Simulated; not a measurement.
Species: Rf I. Configuration: [Rn] 5f14 6d2 7s2. All-electron calculation, scalar-relativistic Kohn-Sham, HCTH/407, spin-polarised, spherical densities, point nucleus; open shells are filled with parallel spins first (spin-orbit coupling, left out, can overturn this in heavy ions). Program: a radial shooting solver on a logarithmic mesh with Libxc functionals.

Local quantities along the radius. ELF = 1/(1 + alpha^2) is the electron localisation function; alpha = (tau - tau_W)/tau_unif compares the Pauli kinetic energy density with that of the uniform gas (summed over spins); s = |grad rho|/(2 (3 pi^2)^(1/3) rho^(4/3)) is the reduced gradient. tau is taken from the large components.

| r (bohr) | ELF | alpha | s |
|---|---|---|---|
| 0.0006781 | 1.000 | 0.01445 | 1.181 |
| 0.0009489 | 1.000 | 0.01784 | 0.9951 |
| 0.001328 | 0.999 | 0.02300 | 0.8625 |
| 0.001843 | 0.999 | 0.03114 | 0.7751 |
| 0.002579 | 0.998 | 0.04584 | 0.7228 |
| 0.003609 | 0.994 | 0.07474 | 0.7052 |
| 0.005051 | 0.981 | 0.1388 | 0.7202 |
| 0.007068 | 0.918 | 0.2984 | 0.7586 |
| 0.00989 | 0.671 | 0.7003 | 0.7701 |
| 0.01384 | 0.364 | 1.323 | 0.6180 |
| 0.01937 | 0.407 | 1.208 | 0.3449 |
| 0.02688 | 0.677 | 0.6908 | 0.2937 |
| 0.03762 | 0.732 | 0.6046 | 0.4138 |
| 0.05264 | 0.441 | 1.126 | 0.4591 |
| 0.07367 | 0.427 | 1.158 | 0.2164 |
| 0.1031 | 0.697 | 0.6598 | 0.2879 |
| 0.1442 | 0.431 | 1.148 | 0.4237 |
| 0.2019 | 0.483 | 1.034 | 0.1592 |
| 0.2825 | 0.698 | 0.6581 | 0.3685 |
| 0.3921 | 0.314 | 1.478 | 0.4904 |
| 0.5487 | 0.583 | 0.8460 | 0.2329 |
| 0.7678 | 0.561 | 0.8838 | 0.4291 |
| 1.074 | 0.469 | 1.063 | 0.5138 |
| 1.503 | 0.483 | 1.034 | 0.7199 |
| 2.104 | 0.277 | 1.617 | 0.9731 |
| 2.944 | 0.325 | 1.441 | 0.9514 |
| 4.12 | 0.430 | 1.152 | 1.492 |
| 5.719 | 0.161 | 2.284 | 2.722 |
| 8.003 | 0.009 | 10.33 | 7.648 |
| 11.2 | 0.000 | 103.2 | 26.11 |

On this mesh the ELF has minima near r = 0.016, 0.062, 0.17, 0.39, 2.5 bohr, which separate the shells, and maxima near 0.032 (0.75), 0.10 (0.70), 0.28 (0.70), 0.65 (0.64), 1.3 (0.50), 4.1 (0.43).

Cost: the run behind this took 0.63 s of wall time on one thread of Arm Neoverse N1. The host was shared with other jobs, which can slow a run.
